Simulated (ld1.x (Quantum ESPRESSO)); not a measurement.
**Building the TM potential for thulium (PBE, scalar-relativistic).**

* Element: thulium (Tm)
* Generator: ld1.x (Quantum ESPRESSO) 7.5
* Type: norm-conserving Troullier–Martins (Kleinman–Bylander form)
* Functional: PBE
* Relativity: scalar-relativistic
* Frozen core: [Kr] 4d10 4f12
* Valence charge: 11
* Reference configuration: 5s2 5p6 5d2 6s1 6p0
* Partial waves: 5p (bound): rc 1.62 bohr; 5d (bound): rc 1.62 bohr; 5s (bound): rc 1.12 bohr
* Local potential: the s channel
* Core correction: a·sin(br)/r model core, default radius (core density twice the valence density)

Occupied shells without a wave of their own: 6s. They enter only through the test configuration that unscreens the potential, and ld1.x also counts them in the model core charge.

All-electron outer shells of the reference configuration (PBE, scalar-relativistic, ld1.x):

| shell | level (eV) | outermost node (bohr) | outermost maximum (bohr) |
| --- | --- | --- | --- |
| 4d | -177.90 | 0.24 | 0.50 |
| 5s | -56.52 | 0.59 | 1.08 |
| 5p | -29.34 | 0.63 | 1.24 |
| 4f | -8.47 | – | 0.49 |
| 6s | -4.19 | 1.47 | 3.21 |
| 5d | -1.45 | 0.71 | 1.92 |
| 6p | -1.25 | 1.80 | 4.55 |

Question: Does the generator finish with these settings?

Answer: Yes, a potential is produced.

Question: Estimate the cutoffs (Ry, on a coarse ladder) from which the occupation-weighted sum of valence levels, in a spherical-Bessel basis at the reference potential, stays within 10 and 1 mRy of its value at 400 Ry.

Answer: 90 Ry and 160 Ry.

Question: Does the potential have ghost states?

Answer: No extra level below or beside the all-electron valence levels (p, d, s, f tested).

Question: Which valence shell sets the plane-wave cutoff?

Answer: 5s: its level needs 140 Ry to come within 1 mRy, against 80 Ry for 6s.

Question: Tests: 5s2 5p6 5d1 6s2 6p0; 5s2 5p6 5d1 6s1 6p0; 5s2 5p6 5d1 6s0 6p0; 5s2 5p6 5d1.5 6s1.5 6p0; 5s2 5p6 5d1 6s0 6p1; 5s1 5p6 5d1 6s2 6p0; 5s2 5p6 5d1 6s0 6p2. Which has the largest error in its energy relative to the reference configuration, and how large is it?

Answer: 5s1 5p6 5d1 6s2 6p0, with -431 meV (all-electron minus pseudo) on +60.92 eV.

ld1.x takes every shell without a wave as core, so the model core holds the 6s electrons as well and exchange and correlation see them twice. This cancels in the reference configuration, but the file is broken for other ones, and its errors say nothing about a proper core correction.

Timing: the calculation behind this took 2.3 s (wall time) on one thread (processor not recorded).
